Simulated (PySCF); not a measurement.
Mo(borazine)(CO)3, C3H6B3MoN3O3 (singlet state).
Structure used (PBE0-D3(BJ)/def2-SVP), in Å, numbered top down from 1:
```
atom  x, y, z in Å
Mo1   -0.054    0.064   -0.713
B2    -1.153   -0.944    1.198
N3     0.176   -1.506    1.043
B4     1.414   -0.750    1.041
N5     1.244    0.685    1.164
B6    -0.024    1.371    1.329
N7    -1.185    0.501    1.317
H8    -2.141   -1.622    1.254
H9     0.245   -2.507    0.895
H10    2.493   -1.272    0.969
H11    2.079    1.259    1.104
H12   -0.102    2.558    1.489
H13   -2.097    0.943    1.365
C14    1.268   -0.505   -2.034
O15    2.052   -0.846   -2.807
C16   -0.254    1.717   -1.734
O17   -0.381    2.697   -2.330
C18   -1.419   -0.701   -1.885
O19   -2.225   -1.147   -2.580
```

Computed with PBE0-D3(BJ)/def2-SVP geometry optimisation, gas phase, def2 core potentials past Kr in PySCF.

Which atoms are bound to Mo1, and at what distances?

9 atoms: C14 1.953 Å, C16 1.953 Å, C18 1.955 Å, N7 2.365 Å, N5 2.366 Å, N3 2.367 Å, B2 2.425 Å, B6 2.425 Å, B4 2.428 Å. The nearest atom not counted as bound is H13, at 3.04 Å (others tie with it).

List the angles at Mo1, the widest 15.

```csv
angle,degrees,distance of the outer atoms (Å)
N5–Mo1–C18,164.1,4.28
N3–Mo1–C16,163.6,4.28
N7–Mo1–C14,163.3,4.27
B6–Mo1–C18,136.4,4.07
B4–Mo1–C18,136.4,4.07
B4–Mo1–C16,136.3,4.07
B2–Mo1–C14,136.0,4.06
B6–Mo1–C14,135.9,4.06
B2–Mo1–C16,135.9,4.06
N7–Mo1–C18,104.7,3.43
N3–Mo1–C18,104.7,3.43
N5–Mo1–C16,104.4,3.42
N7–Mo1–C16,104.1,3.41
N3–Mo1–C14,104.0,3.41
N5–Mo1–C14,104.0,3.41
```

Describe the arrangement about Mo1 in numbers.

Angles from 35.2° to 164.1°. Some of the bound atoms are bonded to each other.

What are the other bond lengths?

B2–N3 and 5 like bonds 1.451 Å; C14–O15, C16–O17, C18–O19 1.154 Å. (A selection.)

Give some angles away from the centre.

Mo1–B2–N3 70.2°, N3–B2–N7 114.5°, Mo1–N3–B2 74.6°, B2–N3–B4 125.4°, Mo1–C14–O15 179.5°.

Charge 0, singlet. No PBE0-D3(BJ)/def2-SVP frequencies stand behind this structure, so it isn't proved a minimum.

The run took 4.5 min wall on one thread, AMD EPYC 9R45 (x86_64), no GPU, shared host with 96 logical CPUs at a one-minute load of 32, and the process peaked at 1.6 GiB of memory. That covers the optimisation of the geometry.
